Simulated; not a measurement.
Species: Th2+. Configuration: [Rn] 5f1 6d1.

Calculated with a radial shooting solver on a logarithmic mesh with Libxc functionals: scalar-relativistic Kohn-Sham, XLYP, spin-polarised, spherical densities, point nucleus; open shells are filled with parallel spins first (spin-orbit coupling, left out, can overturn this in heavy ions).

Energy parts (eV):
total: -719726.73
kinetic: 840006.11
electron-nucleus: -1815242.76
Hartree: 267913.65
exchange-correlation: -12403.72

Orbitals (lengths in bohr, moments of r in powers of bohr; <r^-3> diverges for s and p1/2; r(90%) holds 90 % of the orbital's charge):
orbital  occ.  eigenvalue (eV)  r(90%)  <r^-3>      <r^2>   <1/r>
1s down     1        -110088.3  0.0260       -  0.0002779   118.3
1s up       1        -110088.3  0.0260       -  0.0002779   118.3
2s up       1        -20420.77  0.0924       -   0.004165   27.85
2s down     1        -20420.76  0.0924       -   0.004165   27.85
2p up       3        -17081.17  0.0897   43330   0.003689   23.49
2p down     3        -17081.16  0.0897   43330   0.003689   23.49
3s up       1        -5123.841   0.224       -    0.02669   10.28
3s down     1        -5123.770   0.224       -    0.02669   10.28
3p up       3        -4191.966   0.234   10420    0.02842   9.045
3p down     3        -4191.892   0.234   10420    0.02842   9.045
3d up       5        -3358.573   0.220    1180    0.02364   8.414
3d down     5        -3358.510   0.220    1180    0.02363   8.414
4s up       1        -1294.115   0.474       -     0.1240   4.475
4s down     1        -1294.058   0.474       -     0.1240   4.475
4p up       3        -989.6233   0.515    2705     0.1443   3.953
4p down     3        -989.5743   0.515    2705     0.1443   3.953
4d up       5        -674.6614   0.549   277.6     0.1581   3.570
4d down     5        -674.6077   0.549   277.6     0.1581   3.570
4f up       7        -337.4129   0.576   61.15     0.1611   3.220
4f down     7        -337.3340   0.576   61.15     0.1610   3.220
5s up       1        -291.5357   0.985       -     0.5435   1.995
5s down     1        -291.2607   0.985       -     0.5431   1.996
5p up       3        -198.9055    1.12   617.7     0.6931   1.723
5p down     3        -198.5444    1.12   618.7     0.6923   1.724
5d up       5         -99.5439    1.36   50.52     0.9890   1.414
5d down     5         -99.0759    1.36   50.67     0.9869   1.416
6s up       1         -56.1309    2.20       -      2.680  0.8469
6s down     1         -55.4041    2.20       -      2.672  0.8485
6p up       3         -34.1269    2.73   98.81      4.053  0.6773
6p down     3         -33.3260    2.74   99.20      4.058  0.6780
6d up       1         -14.0137    4.28   4.429      9.439  0.4384
5f up       1         -13.8412    2.74   4.015      3.446  0.8101
6d down     0         -13.3814    4.38   4.210      9.833  0.4297
5f down     0         -13.1515    2.76   4.043      3.484  0.8111

The highest occupied level is 5f up at -13.841 eV. Summed over all electrons, <r^2> = 63.13 bohr^2, which gives a Langevin (diamagnetic) susceptibility term of -50 x 10^-6 cm^3/mol. For comparison, the ionisation energy in NIST's Atomic Spectra Database is 18.32 eV (semi-empirical). In exact Kohn-Sham theory the highest level is minus the ionisation energy, but local and semilocal functionals leave it too shallow, through self-interaction and a potential that decays too fast; potentials with the right tail come closer. Spin moment in Bohr magnetons: 2.

The run behind this took 0.42 s of wall time on one thread (processor not recorded).
